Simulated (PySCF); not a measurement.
A PySCF script (with the pyscf-properties extension) for the NMR shieldings of `C=C[C@@H]1[C@H](F)[Se][C@H]1CF`, C$_{6}$H$_{8}$F$_{2}$Se, on a GFN2-xTB geometry:

```python
import basis_set_exchange as bse
import numpy as np
from pyscf import gto, dft
from pyscf.prop import nmr

atoms = """
C     1.920769   -0.951966   -1.267325
C     1.447749   -0.261979   -0.246485
C     0.123008    0.425869   -0.250853
C     0.162258    1.929162    0.069153
F     1.205354    2.285471    0.859558
Se   -1.524262    1.851502    1.132729
C    -0.837166   -0.007084    0.872845
C    -1.895155   -1.027531    0.519819
F    -1.328247   -2.272612    0.404122
H     1.367915   -1.064286   -2.185962
H     2.878682   -1.440084   -1.224613
H     2.017043   -0.159989    0.667243
H    -0.364891    0.295683   -1.221396
H     0.144380    2.619481   -0.778320
H    -0.298557   -0.315273    1.772886
H    -2.370805   -0.801577   -0.440444
H    -2.655073   -1.092756    1.307132
"""
names = dict.fromkeys(["C", "F", "Se", "H"], "pcSseg-1")
basis = {el: gto.basis.parse(bse.get_basis(n, elements=[el], fmt="nwchem")) for el, n in names.items()}
mol = gto.M(atom=atoms, basis=basis, charge=0, verbose=0)
mf = dft.RKS(mol, xc="PBE0")
mf.grids.level = 2
mf.grids.alignment = dft.numint.BLKSIZE   # the property module wants whole blocks of grid points
mf.conv_tol = 1e-9
mf.kernel()

calc = nmr.RKS(mf)   # GIAO
C = mf.mo_coeff
Co = C[:, mf.mo_occ > 0]
resp = mf.gen_response(singlet=True, hermi=2)
def vind(x):   # induced exchange potential for any number of trial vectors
    d = np.einsum("pi,xij,qj->xpq", C, 2 * x.reshape(-1, C.shape[1], Co.shape[1]), Co, optimize=True)
    return np.einsum("xpq,pi,qj->xij", resp(d - d.transpose(0, 2, 1)), C, Co, optimize=True).ravel()
mo1, _ = nmr.rhf.solve_mo1(calc, with_cphf=vind)
sigma = calc.kernel(mo1)
for i, s in enumerate(sigma):   # ppm
    w = np.linalg.eigvalsh((s + s.T) / 2)
    print("%2d %-2s iso %8.1f  s11 %8.1f  s22 %8.1f  s33 %8.1f" % (i, mol.atom_pure_symbol(i), w.mean(), *w))
```

Question: Give the expected output.

Answer: 
```
 0 C  iso     62.7  s11    -45.3  s22     74.6  s33    158.8
 1 C  iso     41.9  s11    -83.3  s22     51.9  s33    157.2
 2 C  iso    122.2  s11    102.7  s22    122.1  s33    141.7
 3 C  iso     82.2  s11     33.6  s22     79.3  s33    133.8
 4 F  iso    362.7  s11    326.1  s22    330.7  s33    431.2
 5 Se iso   1338.5  s11    528.0  s22   1385.5  s33   2102.0
 6 C  iso    139.6  s11    114.8  s22    138.5  s33    165.4
 7 C  iso     95.7  s11     59.9  s22     81.9  s33    145.3
 8 F  iso    398.0  s11    350.4  s22    393.1  s33    450.4
 9 H  iso     26.3  s11     22.5  s22     25.5  s33     30.8
10 H  iso     26.3  s11     23.6  s22     25.1  s33     30.4
11 H  iso     25.1  s11     22.0  s22     24.0  s33     29.3
12 H  iso     28.2  s11     26.3  s22     26.8  s33     31.6
13 H  iso     25.5  s11     20.3  s22     26.8  s33     29.4
14 H  iso     27.2  s11     24.0  s22     27.1  s33     30.6
15 H  iso     26.9  s11     22.7  s22     28.6  s33     29.4
16 H  iso     26.9  s11     21.8  s22     28.1  s33     30.7
```

These numbers come from an equivalent density-fitted implementation of the same equations, which agrees with the script to about 0.01 ppm for H and up to a few tenths of a ppm for heavy atoms, so last digits may differ.

Relativistic effects, spin–orbit coupling among them, are left out; they matter for Se and for the light atoms bonded to it.

Size and cost of the density-fitted run: 217 basis functions, of the order of 120 core-seconds.
